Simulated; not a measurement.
Hg, configuration [Hg].

All-electron calculation, non-relativistic Kohn-Sham, TPSS, spin-polarised, spherical densities, point nucleus; meta-GGA in the generalised Kohn-Sham scheme; relativity is left out, which matters for an element this heavy. Program: a radial shooting solver on a logarithmic mesh with Libxc functionals.

Energy parts (eV):
| part | energy |
|---|---|
| total | -501028.19 |
| kinetic | 500908.02 |
| electron-nucleus | -1193131.01 |
| Hartree | 200679.70 |
| exchange-correlation | -9484.90 |

Orbitals (lengths in bohr, moments of r in powers of bohr; <r^-3> diverges for s and p1/2; r(90%) holds 90 % of the orbital's charge):
| orbital | occ. | eigenvalue (eV) | <r^4> | <r^-3> | <1/r> | r(90%) |
|---|---|---|---|---|---|---|
| 1s | 2 | -75065.62 | 5.761e-07 | - | 79.46 | 0.0336 |
| 2s | 2 | -12564.85 | 0.00009256 | - | 18.71 | 0.122 |
| 2p | 6 | -12082.60 | 0.00005796 | 18140 | 18.75 | 0.109 |
| 3s | 2 | -2959.394 | 0.003130 | - | 7.264 | 0.292 |
| 3p | 6 | -2731.841 | 0.002766 | 3962 | 7.215 | 0.284 |
| 3d | 10 | -2308.801 | 0.001837 | 707.1 | 7.146 | 0.258 |
| 4s | 2 | -635.3182 | 0.06872 | - | 3.182 | 0.630 |
| 4p | 6 | -536.4049 | 0.07394 | 938.6 | 3.094 | 0.643 |
| 4d | 10 | -354.8431 | 0.08694 | 148.6 | 2.913 | 0.671 |
| 4f | 14 | -111.2101 | 0.1415 | 32.92 | 2.580 | 0.750 |
| 5s | 2 | -93.5679 | 1.848 | - | 1.324 | 1.43 |
| 5p | 6 | -61.7861 | 2.691 | 160.6 | 1.212 | 1.57 |
| 5d | 10 | -12.1977 | 12.10 | 15.07 | 0.9056 | 2.26 |
| 6s | 2 | -5.1887 | 209.6 | - | 0.4060 | 4.68 |

The highest occupied level is 6s at -5.189 eV. Virial ratio -V/T = 2.00024. Summed over all electrons, <r^2> = 66.27 bohr^2, which gives a Langevin (diamagnetic) susceptibility term of -52.5 x 10^-6 cm^3/mol. The density falls to 0.001 e/bohr^3 at r = 4.53 bohr.

The run behind this took 0.35 s on one thread (processor not recorded).
